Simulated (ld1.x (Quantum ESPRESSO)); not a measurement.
**Zr: PAW pseudisation with BP86, scalar-relativistic reference atom.**

Zr (Z = 40), PAW, made with ld1.x (Quantum ESPRESSO) 7.5 (BP86, scalar-relativistic). Core [Ar] 3d10 4s2, reference 4p6 4d2 5s2 5p0. Waves: 5s (bound): rcut 2.40, rcutus 2.65 bohr; 5s channel at 3.3 Ry: rcut 2.40, rcutus 2.65 bohr; 4p (bound): rcut 2.20, rcutus 2.65 bohr; 5p (bound, empty): rcut 2.20, rcutus 2.65 bohr; 4d (bound): rcut 2.00, rcutus 2.80 bohr; 4d channel at 1.7 Ry: rcut 2.00, rcutus 2.80 bohr. Local part: all-electron potential smoothed inside 2.50 bohr (lloc = -2). Core correction: Bessel-smoothed model core, default radius (core density twice the valence density). Augmentation charge: BESSEL, radius 2.15 bohr.

All-electron outer shells of the reference configuration (BP86, scalar-relativistic, ld1.x):

```csv
shell,level (eV),outermost node (bohr),outermost maximum (bohr)
3d,-174.88,–,0.35
4s,-54.61,0.55,1.08
4p,-32.55,0.56,1.17
5s,-4.58,1.47,3.15
4d,-3.72,0.58,1.61
5p,-1.56,1.70,4.15
```

Problem. Does the generator finish with these settings?

Solution. No. ld1.x (Quantum ESPRESSO) 7.5 stopped with "run_pseudo: Errors in PS-KS equation": the pseudo-atom solver did not find the valence states with the expected number of nodes, which is the usual sign of a ghost state. Before that it printed "Warning: n=1, l=0 expected 0 nodes, found 1".

The calculation behind this lasted 1.7 s of wall time on one thread (processor not recorded).
